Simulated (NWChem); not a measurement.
```
            SMILES    formula       geometry optimised at
-  ---------------  ---------  --------------------------
A  O=C[Si@@H](O)Cl  CH3ClO2Si  B3LYP/6-31G* (spherical d)
B      OC[SiH](F)F   CH4F2OSi  B3LYP/6-31G* (spherical d)
C    O[Si@@H](F)CF   CH4F2OSi  B3LYP/6-31G* (spherical d)
D       O=C1COC=N1    C3H3NO2  B3LYP/6-31G* (spherical d)
```

**Question.** Rank by solvation free energy in water, lowest first, as NWChem gives it at B3LYP/6-31G* with SMD on gas-phase geometries. Flexible species stand in one conformer each, which need not be the lowest.

**Answer.** D (-10.0 kcal/mol), A (-5.7 kcal/mol), B (-4.6 kcal/mol), C (-4.0 kcal/mol)
